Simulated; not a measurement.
Reactions of C$_{2}$H$_{5}$BSn, SMILES `[BH2][SnH2][C]#C`.

Program: an electronic-structure code. Geometries: PBE0-D4/def2-TZVP. ΔE: electronic, gas phase. CCSD(T)/CBS adds triple-zeta CCSD(T) − MP2 to the extrapolated MP2 energy (def2 sets, frozen cores). def2 core potentials past Kr. For Ge, Sn outer-core shells are correlated without core-valence functions, which leaves a few kJ/mol of doubt a bond. Scalar relativity is left out up to krypton. One conformer a species, not always the lowest.

Task: Order these by ΔE at CCSD(T)/CBS, lowest first. (An estimate is asked.)
A. `[BH2][SnH2][C]#C` + `F[CH2][GeH3]` → `[BH2][SnH2][CH2]F` + `C#[C][GeH3]`
B. `[BH2][SnH2][C]#C` + `[OH][AlH][CH2]S` → `B[O][AlH][CH2]S` + `C#[C][SnH3]`
C. `[BH2][SnH2][C]#C` + `O[SiH2][SiH3]` → `[BH2][SnH2][SiH3]` + `C#C[SiH2]O`
D. `[BH2][SnH2][C]#C` + `C=C=CC` → `BC(C)=C=C` + `C#[C][SnH3]`
E. `[BH2][SnH2][C]#C` + `C[SiH2]BCl` → `C#[C][SnH2][Cl]` + `BB[SiH2]C`
F. `[BH2][SnH2][C]#C` + `C[Si](F)(F)Cl` → `[BH2][SnH2][CH3]` + `C#C[Si](F)(F)Cl`

Result: B (-35.0 kcal/mol), C (-15.3 kcal/mol), D (-10.3 kcal/mol), E (-2.8 kcal/mol), A (+1.8 kcal/mol), F (+4.1 kcal/mol).

Largest T1 diagnostic: 0.014, for `C#[C][SnH3]`.

Wall times of runs on species here (7 to 12 atoms): PBE0-D4/def2-TZVP relaxation (18 runs), 8.5 s to 1.8 min each; PBE0-D4/def2-TZVP vibrational analysis (14 runs), 53 s to 3.5 min each. They ran on 2 to 4 threads of various AMD EPYC, Arm Neoverse and Intel Xeon processors (where recorded). Some hosts were shared with other jobs. The program was a development build.
